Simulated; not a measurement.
The gradient vanishes at this geometry of C2H6AlN.

```xyz
10

C     -0.5606    -0.5007     0.1568
C      0.1334     0.6242    -0.1454
Al     2.0331     0.6036    -0.3092
N     -1.9092    -0.6225     0.3021
H     -0.0387    -1.4426     0.3124
H     -0.4583     1.5302    -0.2870
H      2.8552     1.9126    -0.6622
H      2.7907    -0.7745    -0.0813
H     -2.3330    -1.5027     0.5283
H     -2.5126     0.1727     0.1855
```
Charge 0, spin multiplicity 1.

Task: Minimum or saddle, according to B3LYP (VWN5)/def2-TZVP, restricted?

Result: First-order saddle, 196i cm⁻¹. Harmonic wavenumbers (cm⁻¹): 196i, 151, 161, 266, 413, 516, 527, 605, 750, 801, 820, 1012, 1040, 1194, 1295, 1359, 1610, 1658, 1896, 1912, 3079, 3125, 3597, 3720. The lowest imaginary mode moves mainly H9, H10. Stepping along it and relaxing lowers the energy by 0.04 kcal/mol: the bonds are kept (that point against this one: another conformation, H–C–N–H torsions 15/171° against 0/180°), and the point group is then C1 (minimum). Another start of this set ends 17.2 kcal/mol lower than the final point (C=C[NH][AlH2]; Cs). The multiplicity was held at 1; other spin states were not compared, and one may lie lower.
